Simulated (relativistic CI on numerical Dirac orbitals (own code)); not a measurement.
Radial Dirac CI calculation of Rh.

Command:

```sh
python run_levels.py task.json out
```

Input:

```
atom Rh  Z=45  charge=0  electrons=45
nucleus A=103  rms_radius_fm=4.4945
hamiltonian dirac-coulomb  breit=on  qed=on  c_scale=1
orbitals kli  potential=per-configuration
slater_scale 1
correlation none
mixing on
grid step=0.0125 r_max=201.2
scf mixing=0.4 start=green max_iterations=30 tolerance=2e-08 node_fill=0.05
configurations
  [Kr] 4d8 5s
  [Kr] 4d9
  [Kr] 4d8 5p
  [Kr] 4d7 5s2
  [Kr] 4d8 5d
end
```

Output:

```
SCF 1: [Kr] 4d8 5s
 iter      energy (Ha)   residual   last orbital (Ha)
    1     -4779.782783   9.26e-01     -0.32390
    2     -4782.282148   3.24e-01     -0.24278
    3     -4782.560344   1.73e-01     -0.25150
    4     -4782.618493   3.84e-02     -0.24042
    5     -4782.621185   6.39e-03     -0.23331
    6     -4782.620749   7.43e-04     -0.23128
    7     -4782.620903   1.00e-03     -0.23159
    8     -4782.620838   2.31e-04     -0.23141
    9     -4782.620826   1.29e-05     -0.23134
   10     -4782.620824   1.75e-06     -0.23133
   11     -4782.620825   5.46e-08     -0.23133
   12     -4782.620825   2.16e-09     -0.23133
SCF 2: [Kr] 4d9
 iter      energy (Ha)   residual   last orbital (Ha)
    1     -4779.305712   9.59e-01     -0.55728
    2     -4782.256542   3.14e-01     -0.22200
    3     -4782.546216   1.86e-01     -0.29933
    4     -4782.611479   3.71e-02     -0.28622
    5     -4782.615306   1.02e-02     -0.28952
    6     -4782.614477   3.37e-03     -0.28235
    7     -4782.614873   4.68e-04     -0.28467
    8     -4782.614854   2.43e-04     -0.28455
    9     -4782.614834   3.73e-06     -0.28440
   10     -4782.614834   3.25e-06     -0.28440
   11     -4782.614834   3.48e-08     -0.28440
   12     -4782.614834   7.79e-09     -0.28440
SCF 3: [Kr] 4d8 5p
 iter      energy (Ha)   residual   last orbital (Ha)
    1     -4779.746188   9.18e-01     -0.15397
    2     -4782.184563   3.26e-01     -0.12407
    3     -4782.458554   1.70e-01     -0.12651
    4     -4782.516074   3.55e-02     -0.12204
    5     -4782.518380   4.08e-03     -0.11882
    6     -4782.517955   2.23e-03     -0.11817
    7     -4782.518152   4.10e-04     -0.11829
    8     -4782.518158   3.01e-04     -0.11825
    9     -4782.518147   5.40e-05     -0.11821
   10     -4782.518144   5.65e-07     -0.11820
   11     -4782.518144   1.17e-07     -0.11820
   12     -4782.518144   3.02e-09     -0.11820
SCF 4: [Kr] 4d7 5s2
 iter      energy (Ha)   residual   last orbital (Ha)
    1     -4780.060199   8.84e-01     -0.32390
    2     -4782.205194   3.32e-01     -0.26429
    3     -4782.488576   1.54e-01     -0.27118
    4     -4782.535720   3.10e-02     -0.26670
    5     -4782.537570   2.38e-03     -0.26075
    6     -4782.537307   1.38e-03     -0.26049
    7     -4782.537437   1.51e-04     -0.26096
    8     -4782.537431   3.74e-05     -0.26089
    9     -4782.537434   6.08e-06     -0.26090
   10     -4782.537434   7.61e-08     -0.26091
   11     -4782.537434   1.25e-08     -0.26091
SCF 5: [Kr] 4d8 5d
 iter      energy (Ha)   residual   last orbital (Ha)
    1     -4779.739569   9.03e-01     -0.05594
    2     -4782.138879   3.28e-01     -0.05407
    3     -4782.403278   1.60e-01     -0.05403
    4     -4782.455343   3.10e-02     -0.05380
    5     -4782.456483   2.37e-03     -0.05363
    6     -4782.456238   1.53e-03     -0.05361
    7     -4782.456358   1.27e-04     -0.05361
    8     -4782.456363   8.24e-05     -0.05361
    9     -4782.456359   6.64e-06     -0.05361
   10     -4782.456359   5.77e-07     -0.05361
   11     -4782.456359   2.96e-08     -0.05361
   12     -4782.456359   2.41e-09     -0.05361
orbital energies (Ha): 3d3/2 -11.2882  3d5/2 -11.1083  4s -3.0994  4p1/2 -2.0241  4p3/2 -1.8847  4d3/2 -0.3110  4d5/2 -0.2969  5s -0.2313
configuration averages (Ha): Dirac-Coulomb, Breit, QED
  4d8 5s                       -4782.620825    3.073321    2.053344
  4d9                          -4782.614834    3.072874    2.053035
  4d8 5p                       -4782.518144    3.073178    2.053083
  4d7 5s2                      -4782.537434    3.073847    2.053734
  4d8 5d                       -4782.456359    3.073059    2.053071
levels: no., configuration, term, J, E (cm-1), weight
   1 4d8 5s                 4F   9/2              0.0  1.00
   2 4d8 5s                 4F   7/2           1557.3  0.98
   3 4d8 5s                 4F   5/2           2788.2  0.98
   4 4d8 5s                 4F   3/2           3561.4  0.95
   5 4d9                    2D   5/2           7655.3  0.51
   6 4d8 5s                 2F   7/2           8232.1  0.96
   7 4d9                    2D   3/2           9547.8  0.46
   8 4d8 5s                 2F   5/2          10753.3  0.88
   9 4d7 5s2                4F   9/2          11857.4  0.98
  10 4d8 5s                 4P   5/2          13073.5  0.89
  11 4d7 5s2                4F   7/2          13803.6  0.99
  12 4d8 5s                 4P   3/2          14167.8  0.95
  13 4d8 5s                 4P   1/2          14618.6  0.99
  14 4d7 5s2                4F   5/2          15114.6  0.98
lowest total energy -4777.549128 Ha
end: converged
```

Against the reference input this run has: iteration limit 30. The reference run ends at -4777.549128 Ha with Breit and QED terms. The change (iteration limit 30) leaves the energy and the levels as they were.

With so few configurations and no correlation, terms lie too far apart (by 10 to 50 % or more near neutrality), their order can be wrong, and levels of other configurations are missing. Terms and fine structure of an open d or f shell near neutrality can be off by tens of per cent either way.
